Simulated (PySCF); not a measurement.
Field gradients at the hydrogen positions

SiHMe2(SiMe3), C₅H₁₆Si₂.
Geometry (PBE0-D3(BJ)/def2-SVP, Å), atoms numbered from 1 in this order:
```xyz
23
C5H16Si2 angstrom
Si     0.6328    1.0949    0.7174
H      0.6389    1.1394    2.2209
C      2.4243    1.0568    0.1130
H      2.9813    1.9454    0.4500
H      2.4607    1.0296   -0.9876
H      2.9489    0.1653    0.4909
C     -0.2311    2.6488    0.0741
H     -1.2681    2.7058    0.4397
H     -0.2611    2.6456   -1.0269
H      0.2936    3.5618    0.3969
Si    -0.5031   -0.8335   -0.0018
C     -2.3414   -0.6919    0.4104
C     -0.2971   -0.9919   -1.8749
C      0.2184   -2.3641    0.8367
H     -2.8911   -1.5867    0.0754
H     -2.7904    0.1845   -0.0834
H     -2.4978   -0.5846    1.4952
H     -0.7020   -0.1099   -2.3957
H      0.7646   -1.0895   -2.1515
H     -0.8279   -1.8798   -2.2559
H      1.2930   -2.4702    0.6191
H      0.1004   -2.3084    1.9299
H     -0.2887   -3.2777    0.4860
```

Level: PBE0/pcSseg-1 (PySCF, non-relativistic); Q(2H) = 0.00286 b; rigid geometry, the same for H and D, with no vibrational averaging.

Q: Give the electric field gradient Vzz (the principal value of largest size), its asymmetry and the 2H coupling at each hydrogen.

A: 
| atom | bonded to | bond length (Å) | Vzz (au) | η | χzz (kHz) |
| --- | --- | --- | --- | --- | --- |
| H2 | Si1 | 1.504 | 0.1377 | 0.02 | 93 |
| H4 | C3 | 1.102 | 0.2988 | 0.02 | 201 |
| H5 | C3 | 1.102 | 0.2981 | 0.02 | 200 |
| H6 | C3 | 1.101 | 0.2987 | 0.02 | 201 |
| H8 | C7 | 1.101 | 0.2990 | 0.02 | 201 |
| H9 | C7 | 1.101 | 0.2985 | 0.02 | 201 |
| H10 | C7 | 1.101 | 0.2991 | 0.02 | 201 |
| H15 | C12 | 1.102 | 0.2978 | 0.02 | 200 |
| H16 | C12 | 1.102 | 0.2985 | 0.02 | 201 |
| H17 | C12 | 1.101 | 0.2985 | 0.02 | 201 |
| H18 | C13 | 1.101 | 0.2991 | 0.02 | 201 |
| H19 | C13 | 1.102 | 0.2987 | 0.02 | 201 |
| H20 | C13 | 1.102 | 0.2979 | 0.02 | 200 |
| H21 | C14 | 1.101 | 0.2988 | 0.02 | 201 |
| H22 | C14 | 1.101 | 0.2990 | 0.02 | 201 |
| H23 | C14 | 1.102 | 0.2979 | 0.02 | 200 |

Q: Average by the element that carries the hydrogen.

A: on Si: 93 kHz over 1 position, mean bond length 1.504 Å; on C: 201 kHz over 15 positions, mean bond length 1.102 Å.

Q: Give the 2H NMR doublet splittings at H2 for a magnetic field along the z, y and x axes of the gradient: 3χ/2, 3χ(1 + η)/4, 3χ(1 − η)/4.

A: With |χ| = 92.5 kHz and η = 0.023: 139, 71 and 68 kHz, to first order and without motion.

Geometry: PBE0-D3(BJ)/def2-SVP; no solvent, vibrations or thermal averaging. A larger basis could move these couplings by a tenth or more.

Timing: the PBE0/pcSseg-1 NMR shielding run behind this (23 atoms in its input) needed 45 s (wall time) on 2 threads of Intel Xeon Platinum 8259CL, with a peak memory of 1.8 GiB. The host was shared with other jobs.
